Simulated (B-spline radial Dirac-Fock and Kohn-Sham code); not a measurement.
# Elastic scattering of 2 keV electrons by the free flerovium atom

Level of theory: relativistic (Dirac) partial waves in the static field of the Dirac-Fock atom with Furness-McCarthy exchange, without polarisation or absorption potentials; a radial finite-basis atomic code.

Input of the calculation (task.json; shells as n, l, electrons):

```json
{"items": [{
  "Z": 114,
  "q": 0,
  "cfg": [[1, 0, 2], [2, 0, 2], [2, 1, 6], [3, 0, 2], [3, 1, 6], [3, 2, 10], [4, 0, 2], [4, 1, 6], [4, 2, 10], [4, 3, 14], [5, 0, 2], [5, 1, 6], [5, 2, 10], [5, 3, 14], [6, 0, 2], [6, 1, 6], [6, 2, 10], [7, 0, 2], [7, 1, 2]],
  "A": 290,
  "rrms": 6.1036,
  "do": "elastic",
  "energies": [[2000, 0]],
  "theta": [0, 1, 2, 3, 5, 7, 10, 15, 20, 25, 30, 40, 50, 60, 70, 80, 90, 100, 110, 120, 130, 140, 150, 160, 170, 180]
}]}
```

Launch: `python xray2_run.py task.json out`

```tsv
θ (°)	dσ/dΩ (a₀²/sr)	Sherman function
0	294	0.000
1	271	0.000
2	217	0.000
3	159	0.000
5	77.0	0.001
7	37.2	0.002
10	13.8	0.001
15	4.12	-0.009
20	1.91	-0.027
25	1.07	-0.026
30	0.683	0.012
40	0.361	0.120
50	0.185	0.052
60	0.0910	-0.308
70	0.102	-0.177
80	0.136	0.143
90	0.0901	0.385
100	0.0135	0.816
110	0.0387	-0.592
120	0.149	-0.221
130	0.172	-0.101
140	0.0564	-0.029
150	0.0137	-0.264
160	0.262	-0.057
170	0.685	-0.023
180	0.897	0.000
```

Problem. What integrated cross sections go with this distribution?

Solution. The total elastic cross section is 9.35 a₀², the first transport cross section 1.67 a₀² and the second, weighted with (3/2) sin²θ, 1.70 a₀². The mean deflection is ⟨1 − cos θ⟩ = 0.179, and 7.2 % of the collisions scatter beyond 90°.

On this grid of angles the cross section has minima near 60°, 100°, 150°.

Phase shifts modulo π (rad) for κ = −1 to −5: -0.223, 0.376, 1.459, -0.516, 0.886.
